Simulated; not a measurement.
**Ligand exchange: GaHF2 + C3H7I → GaH2F + C3H6FI**

Species: GaHF2 `[F][GaH][F]`, singlet; C3H7I (2-iodopropane) `CC(C)I`, singlet; GaH2F `[F][GaH2]`, singlet; C3H6FI `CC(I)CF`, singlet. The partners trade F for H: Ga–F and C–H bonds give way to Ga–H and C–F.

Shapes, held fixed at every level: PBE0-D4/def2-TZVP. Flexible molecules stand in one conformer, not always the lowest. Programs: an electronic-structure code. Electronic energies: no zero-point or thermal term.

Task: Estimate ΔE of this reaction.

Result: The highest level, CCSD(T)/def2-TZVPP, gives ΔE = +178.6 kJ/mol; the levels span +167.6 to +190.5. The column of differences is taken from that level and isn't an error. No measured value is set beside it here. For atoms past krypton def2 sets carry core potentials with scalar relativity. Relativity is left out for Ga. Outer-core shells of Ga, I are correlated, in sets that cover them unevenly.

| level | kind | ΔE (kJ/mol) | less CCSD(T)/def2-TZVPP |
| --- | --- | --- | --- |
| HF/def2-TZVPP | Hartree–Fock | +174.1 | -4.5 |
| PBE-D4/def2-TZVPP | GGA | +167.6 | -11.0 |
| B3LYP-D4/def2-TZVPP | global hybrid | +170.2 | -8.4 |
| B2PLYP/def2-TZVPP | double hybrid | +179.3 | +0.7 |
| MP2/def2-TZVPP | perturbation theory | +190.5 | +11.9 |
| CCSD/def2-TZVPP | coupled cluster or CI | +178.0 | -0.6 |
| CCSD(T)/def2-TZVPP | coupled cluster or CI | +178.6 | 0.0 |

Timing: 19 timed runs behind this (inputs of 4 to 11 atoms) needed 0.65 s to 5.7 min of wall time each (median 3.7 s), on 2 to 4 threads of Arm Neoverse V2 (where recorded). Among them: PBE-D4/def2-TZVPP single point (4 runs), 0.65 to 2.7 s each; CCSD(T)/def2-TZVPP single point (4 runs), 3.2 s to 5.7 min each. Each time covers all that its run computed. Some hosts were shared, and the program was a development build.
